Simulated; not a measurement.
Ionisation ladder of astatine, from At22+ to At43+. Each ion is in the ground configuration listed by NIST, and IE = E(next ion) - E(this ion). Method: scalar-relativistic Kohn-Sham, exchange-only LDA, spin-polarised, spherical densities, point nucleus; open shells are filled with parallel spins first (spin-orbit coupling, left out, can overturn this in heavy ions); computed with a radial shooting solver on a logarithmic mesh with Libxc functionals.

species	configuration	IE, Delta-SCF (eV)	-e(HOMO) (eV)	HOMO	<r> HOMO (bohr)	IE, NIST (eV)	kind	error (eV)
At22+	[Kr] 4d10 4f14 5s2 5p1	589.88	576.46	5p up	0.785	630	theory	-40.1
At23+	[Kr] 4d10 4f14 5s2	702.93	688.45	5s	0.719	720	theory	-17.1
At24+	[Kr] 4d10 4f14 5s1	736.05	721.41	5s up	0.714	750	theory	-13.9
At25+	[Kr] 4d10 4f14	841.08	815.35	4f	0.397	790	theory	+51.1
At26+	[Kr] 4d10 4f13	893.65	867.38	4f down	0.391	860	theory	+33.7
At27+	[Kr] 4d10 4f12	947.31	920.52	4f down	0.386	920	theory	+27.3
At28+	[Kr] 4d10 4f11	1002.0	974.73	4f down	0.381	990	theory	+12.0
At29+	[Kr] 4d10 4f10	1057.8	1030.0	4f down	0.377	1050	theory	+7.8
At30+	[Kr] 4d10 4f9	1114.5	1086.3	4f down	0.372	1120	theory	-5.5
At31+	[Kr] 4d10 4f8	1172.3	1143.5	4f down	0.368	1180	theory	-7.7
At32+	[Kr] 4d10 4f7	1245.8	1216.1	4f up	0.362	1250	theory	-4.2
At33+	[Kr] 4d10 4f6	1306.5	1276.3	4f up	0.358	1320	theory	-13.5
At34+	[Kr] 4d10 4f5	1368.2	1337.5	4f up	0.354	1380	theory	-11.8
At35+	[Kr] 4d10 4f4	1430.8	1399.7	4f up	0.350	1450	theory	-19.2
At36+	[Kr] 4d10 4f3	1494.5	1462.9	4f up	0.346	1510	theory	-15.5
At37+	[Kr] 4d10 4f2	1559.0	1527.0	4f up	0.342	1590	theory	-31.0
At38+	[Kr] 4d10 4f1	1624.4	1592.0	4f up	0.339	1650	theory	-25.6
At39+	[Kr] 4d10	1960.4	1930.8	4d	0.359	1948	theory	+12.4
At40+	[Kr] 4d9	2022.6	1992.8	4d down	0.357	2007	theory	+15.6
At41+	[Kr] 4d8	2085.1	2055.2	4d down	0.354	2071	theory	+14.1
At42+	[Kr] 4d7	2148.1	2117.9	4d down	0.352	2139	theory	+9.1
At43+	[Kr] 4d6	2211.3	2181.0	4d down	0.350	2203	theory	+8.3

Reference values: NIST Atomic Spectra Database (exp. = measured, semi-emp. = semi-empirical, theory = theoretical value adopted there). The ionisation energy per charge of the ion left behind rises most, in proportion, at At39+ ([Kr] 4d10), from 41.652 to 49.011 eV. Open shells are spherical and high-spin; term and fine-structure splittings are not resolved. Spin-orbit splitting is averaged out at the scalar-relativistic level.

Cost: 23 timed runs behind this took 0.2 to 0.29 s of wall time each (median 0.24 s), on one thread (processor not recorded).
